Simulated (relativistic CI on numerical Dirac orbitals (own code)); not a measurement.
**Forbidden transitions in Th VI**

These numbers are calculated, not measured: Dirac-Coulomb-Breit CI, separate exchange-only KLI orbitals for each configuration, a model potential for QED, valence Slater integrals scaled by 0.85, P86 correlation energy added to each configuration (own radial code, finite nucleus).

Configurations in the expansion (outside the closed core [Xe] 4f14 5d10): 6s2.6p5, 6s2.6p4.6d, 6s.6p6, 6s2.6p4.5f, 6s2.6p4.6f, 6s2.6p4.7s, 6s.6p5.6d, 6s2.6p3.5f.6d, 6s2.6p4.7p, 6s.6p5.6f, 6s.6p5.5f, 6s2.6p4.7d. Double excitations out of closed p, d and f shells are left out; levels of such configurations are missing from the list, as are those of other unlisted configurations, and high levels can miss mixing partners.

| λ vac (Å) | Lower | Upper | Type | A (s⁻¹) | log gf |
| --- | --- | --- | --- | --- | --- |
| 437.21 | 6s2.6p5 2P°_3/2 [1] | 6s2.6p4.5f 2D°_3/2 [43] | E2 | 6.35e+04 | -5.14 |
| 439.94 | 6s2.6p5 2P°_3/2 [1] | 6s2.6p4.5f 2F°_5/2 [42] | E2 | 3.20e+04 | -5.25 |
| 453.40 | 6s2.6p5 2P°_3/2 [1] | 6s2.6p4.5f 2G°_7/2 [38] | E2 | 3.28e+04 | -5.09 |
| 456.82 | 6s2.6p5 2P°_3/2 [1] | 6s2.6p4.5f 2D°_5/2 [37] | E2 | 7.56e+04 | -4.85 |
| 456.90 | 6s2.6p5 2P°_3/2 [1] | 6s2.6p4.5f 2F°_7/2 [36] | E2 | 2.53e+04 | -5.20 |
| 470.30 | 6s2.6p5 2P°_3/2 [1] | 6s2.6p4.5f 2P°_3/2 [33] | E2 | 5.20e+04 | -5.16 |
| 471.41 | 6s2.6p5 2P°_3/2 [1] | 6s2.6p4.5f 2P°_1/2 [32] | E2 | 9.99e+04 | -5.18 |
| 480.45 | 6s2.6p5 2P°_3/2 [1] | 6s2.6p4.5f 4G°_7/2 [28] | E2 | 3.40e+04 | -5.03 |
| 623.40 | 6s2.6p5 2P°_3/2 [1] | 6s2.6p4.5f 2F°_7/2 [14] | E2 | 2.89e+03 | -5.87 |
| 627.65 | 6s2.6p5 2P°_3/2 [1] | 6s2.6p4.5f 2F°_5/2 [13] | E2 | 1.65e+04 | -5.23 |
| 629.54 | 6s2.6p5 2P°_1/2 [2] | 6s2.6p4.5f 2D°_3/2 [43] | E2 | 3.41e+04 | -5.09 |
| 635.21 | 6s2.6p5 2P°_1/2 [2] | 6s2.6p4.5f 2F°_5/2 [42] | E2 | 1.92e+04 | -5.16 |
| 656.49 | 6s2.6p5 2P°_3/2 [1] | 6s2.6p4.5f 2F°_7/2 [12] | E2 | 2.21e+04 | -4.94 |
| 676.79 | 6s2.6p5 2P°_3/2 [1] | 6s2.6p4.5f 2F°_5/2 [11] | E2 | 6.51e+03 | -5.57 |
| 680.41 | 6s2.6p5 2P°_3/2 [1] | 6s2.6p4.5f 2D°_3/2 [10] | E2 | 1.32e+04 | -5.44 |
| 712.64 | 6s2.6p5 2P°_3/2 [1] | 6s2.6p4.5f 4D°_1/2 [7] | E2 | 8.09e+03 | -5.91 |
| 1384.0 | 6s2.6p4.5f 4G°_11/2 [9] | 6s2.6p4.5f 2H°_11/2 [35] | M1 | 2.36e+03 | -5.09 |
| 1431.1 | 6s2.6p5 2P°_3/2 [1] | 6s2.6p5 2P°_1/2 [2] | M1 | 5.80e+03 | -5.45 |
| 1434.7 | 6s2.6p4.5f 4F°_7/2 [4] | 6s2.6p4.5f 4F°_5/2 [25] | M1 | 3.35e+03 | -5.21 |
| 1485.6 | 6s2.6p4.5f 2G°_9/2 [8] | 6s2.6p4.5f 4G°_7/2 [28] | M1 | 2.27e+03 | -5.22 |

Terms are leading LS components. Brackets give the number of a level in order of energy, since labels repeat. The list gives strong lines, with weight on those to low levels, among the lowest 200 of 582 levels, so that lines to higher ones, which can be the strongest, are missing. Levels whose partners in the same complex of configurations lie outside the list can be far off, and so can their lines. Rates are taken at the computed energies, electric ones in the length gauge.

At this charge configurations can still be misplaced by up to about 7 % of their energy. Levels and lines within the n = 5 or 6 shells can be off by up to 10 % or somewhat more, and those that change n by about 2 %, since core polarisation is missing. Levels that differ in their count of f electrons can be misplaced by several ten thousand cm⁻¹, since the correlation energy of f electrons is missing or only estimated; rates across such gaps can be off by orders of magnitude.

LS names give the leading component of a level, which can be under half, so a name can repeat, a term be missing and a line seem to break the LS rules.

Cost: the run behind this took 1.4 s of wall time on one thread of Arm Neoverse V2. The host was shared with other jobs, which can slow a run.
